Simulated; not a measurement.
Cartesian coordinates in Å:
```
C -0.788 -0.128 0.600
C 0.097 0.972 0.052
Ge 1.625 0.627 -1.203
S 1.558 -1.588 -1.431
H -1.561 0.271 1.264
H -1.302 -0.669 -0.200
H -0.215 -0.857 1.179
H -0.498 1.724 -0.486
H 0.572 1.537 0.867
H 0.511 -1.889 -0.641
```

Total charge 0; spin multiplicity 1.

(1) List the B3LYP/def2-TZVPP orbital energies in eV. (Best estimate.)

Results:

(1) Computed: Occupied: -10850.28, -2417.78, -1354.62, -1205.57, -1205.51, -1205.47, -276.82, -276.79, -215.79, -169.09, -160.33, -160.22, -160.19, -119.47, -119.30, -119.15, -32.99, -32.95, -32.82, -32.73, -32.68, -20.91, -19.63, -17.15, -13.09, -12.34, -11.89, -10.88, -9.90, -9.82, -7.88, -7.52, -6.37. Lowest empty: -2.31, 0.08, 0.60, 0.92, 2.25, 2.40, 2.45, 2.84.

B3LYP here is the variant with VWN-RPA as its local correlation; programs differ in this.
